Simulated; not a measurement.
Basis sets compared for (H2Al-mu-Et)2 (C4H14Al2). The state is a singlet with charge 0. Geometry PBE0-D4/def2-SVP. The program on 4 threads of Arm Neoverse V2 on a shared host; times are rough, and most runs start from earlier orbitals.

```xyz
20

Al   -0.879    0.243   -1.156
Al    1.064   -0.300    0.376
C     0.070    1.595    0.246
C     1.361    2.428    0.251
C    -0.338   -1.711   -0.453
C    -1.315   -2.302    0.567
H    -2.430    0.330   -0.831
H    -0.248    0.531   -2.585
H     1.110   -0.627    1.928
H     2.347   -0.291   -0.562
H    -0.661    2.175   -0.359
H    -0.400    1.590    1.245
H     2.136    2.001    0.911
H     1.178    3.453    0.609
H     1.801    2.485   -0.755
H    -0.683   -1.941   -1.485
H     0.605   -2.298   -0.461
H    -2.294   -1.803    0.519
H    -1.481   -3.378    0.399
H    -0.941   -2.180    1.595
```

Another isomer (singlet) lies 1.86 eV lower at PBE0-D4/def2-TZVP; other spin states weren't run for this one.

Binding counts from free atoms (Al doublet, C triplet, H doublet) in the same basis, without a counterpoise term.

| level | functions | energy (Eh) | HOMO (eV) | LUMO (eV) | binding per atom (eV) | wall time |
| --- | --- | --- | --- | --- | --- | --- |
| PBE-D4/def2-SVP | 162 | -644.9104 | -6.55 | -0.52 | 3.59 | 1.8 s |
| PBE0-D4/def2-SVP | 162 | -645.0038 | -7.81 | 0.28 | 3.58 | 2.5 s |

(1) Estimate the rows for PBE-D4/def2-TZVP (with forces), PBE0-D4/def2-TZVP.

## Answers

(1) 
```tsv
level	functions	energy (Eh)	HOMO (eV)	LUMO (eV)	binding per atom (eV)	wall time
PBE-D4/def2-TZVP (with forces)	282	-645.2570	-6.59	-0.82	3.57	3.9 s
PBE0-D4/def2-TZVP	282	-645.3421	-7.80	-0.05	3.55	4.9 s
```
